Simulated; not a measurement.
Values are calculated unless marked as measured or tabulated.
All-electron atom: Dy4+ in [Xe] 4f8.

Level of theory: scalar-relativistic Kohn-Sham, RPBE, spin-polarised, spherical densities, finite nucleus; open shells are filled with parallel spins first (spin-orbit coupling, left out, can overturn this in heavy ions); Fermi nuclear charge, rms radius 5.2218 fm (a radial shooting solver on a logarithmic mesh with Libxc functionals).

Energy parts (eV):
| part | energy |
|---|---|
| total | -330717.77 |
| kinetic | 356754.45 |
| electron-nucleus | -806002.64 |
| Hartree | 125655.96 |
| exchange-correlation | -7125.54 |

Orbitals (lengths in bohr, moments of r in powers of bohr):
orbital	occ.	eigenvalue (eV)	<1/r>
1s up	1	-53705.48	74.56
1s down	1	-53705.48	74.56
2s up	1	-8988.718	17.33
2s down	1	-8988.665	17.33
2p up	3	-7981.619	16.09
2p down	3	-7981.582	16.09
3s up	1	-2045.456	6.373
3s down	1	-2042.819	6.379
3p up	3	-1736.241	5.973
3p down	3	-1733.609	5.979
3d up	5	-1338.306	5.664
3d down	5	-1336.305	5.670
4s up	1	-450.5903	2.695
4s down	1	-444.8338	2.694
4p up	3	-348.4540	2.475
4p down	3	-342.7722	2.473
4d up	5	-209.2760	2.190
4d down	5	-203.6667	2.186
4f up	7	-56.9999	1.687
4f down	1	-51.8430	1.658
5s up	1	-96.2567	1.073
5s down	1	-93.5947	1.054
5p up	3	-70.1235	0.9249
5p down	3	-68.1960	0.9061

The highest occupied level is 4f down at -51.843 eV. Summed over all electrons, <r^2> = 31.11 bohr^2, which gives a Langevin (diamagnetic) susceptibility term of -24.6 x 10^-6 cm^3/mol. The spin density at the nucleus is 2.29 e/bohr^3 (1s 0.02, 2s -1.07, 3s -18.95, 4s 4.69, 5s 17.61).

Run on one thread of a shared host, so times are rough (Arm Neoverse N1): 0.34 s of CPU time, 0.34 s wall, 16 iterations on 2189 mesh points.
